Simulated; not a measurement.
Born–Oppenheimer molecular dynamics of BrClH$_{4}$Si (7 atoms, charge 0, multiplicity 1). It starts at the highest image of a converged band, a first-order saddle point between two minima.

Theory: RKS PBE-D4/def2-SVP.

```
ensemble                      : NVE (velocity Verlet)
time step                     : 0.5 fs
steps asked                   : 200
starting velocities drawn for : 300 K
seed                          : 2721
```

First frame:

```xyz
7
Properties=species:S:1:pos:R:3
Si -0.707 -0.153 -0.127
Br 1.644 -1.281 0.342
H -0.972 -1.417 -0.894
H -1.130 -0.207 1.304
H -1.511 0.875 -0.876
H 1.734 0.467 0.282
Cl 0.942 1.716 -0.031
```

**Question.** What does the run give?

**Answer.** The run went to its last step.

```yaml
steps_done: 200
time_covered: 100 fs
mean_temperature_over_the_second_half: 1595 K
spread_of_the_potential_energy_over_the_second_half: 14.9 meV per atom
mean_potential_energy_of_the_second_half_above_the_start: -119.6 meV per atom
```

The conserved energy stayed within 0.057 meV per atom of its start (net change 0.029 meV per atom), so the integration is sound. The kinetic energy rose, since the run started high on the potential surface and went downhill. It ends in pieces (BrH + ClH3Si), so much of that is their flight and rotation, not heat. A run of 0.1 ps of so small a system gives no equilibrium averages. The orbitals stay closed-shell, which can raise the energy where a bond breaks towards radicals; this wasn't checked here.

**Question.** What happens to the structure?

**Answer.** Between its relaxed ends the band would form Si1–Cl7, Br2–H6 and break Si1–Br2, H6–Cl7. These pairs go: Si1–Cl7 2.49 → 2.21 Å, Br2–H6 1.75 → 1.48 Å, Si1–Br2 2.65 → 4.31 Å, H6–Cl7 1.51 → 3.83 Å. In the last frame they stand as after the step (other bonds may differ from the relaxed reactants and products). It ends as BrH + ClH3Si. Pairs count as bonded within 1.25 times the sum of covalent radii (0.12 Å more for H–H). The details hang on the random start.

**Question.** How do temperature and energy run in time?

**Answer.** 
```
time (fs)  T (K)  potential energy less start (eV)  conserved less start (meV/atom)
      0.0    300                             0.000                             0.00
      3.0    243                             0.037                             0.03
      6.0    180                             0.078                             0.03
      9.0    128                             0.111                             0.03
     12.0    132                             0.109                             0.04
     15.0    220                             0.052                             0.02
     18.0    285                             0.010                             0.04
     21.0    386                            -0.056                             0.02
     24.0    481                            -0.117                             0.02
     27.0    552                            -0.162                             0.04
     30.0    729                            -0.277                             0.02
     33.0    925                            -0.404                             0.02
     36.0   1106                            -0.521                             0.02
     39.0   1299                            -0.646                            -0.01
     42.0   1351                            -0.679                             0.02
     45.0   1400                            -0.711                            -0.01
     48.0   1352                            -0.680                             0.02
     51.0   1330                            -0.666                             0.03
     54.0   1363                            -0.687                            -0.01
     57.0   1351                            -0.679                             0.04
     60.0   1459                            -0.749                            -0.01
     63.0   1496                            -0.773                             0.04
     66.0   1644                            -0.869                            -0.01
     69.0   1746                            -0.935                             0.03
     72.0   1864                            -1.011                            -0.02
     75.0   1855                            -1.005                             0.01
     78.0   1802                            -0.971                            -0.01
     81.0   1641                            -0.866                             0.04
     84.0   1561                            -0.815                             0.00
     87.0   1494                            -0.771                             0.04
     90.0   1546                            -0.805                             0.02
     93.0   1623                            -0.855                             0.00
     96.0   1644                            -0.869                             0.02
     99.0   1680                            -0.892                             0.00
```

The run took 2.9 min on 2 threads of Intel(R) Xeon(R) Platinum 8488C (Sapphire Rapids), on a shared host, peak memory 0.14 GiB.
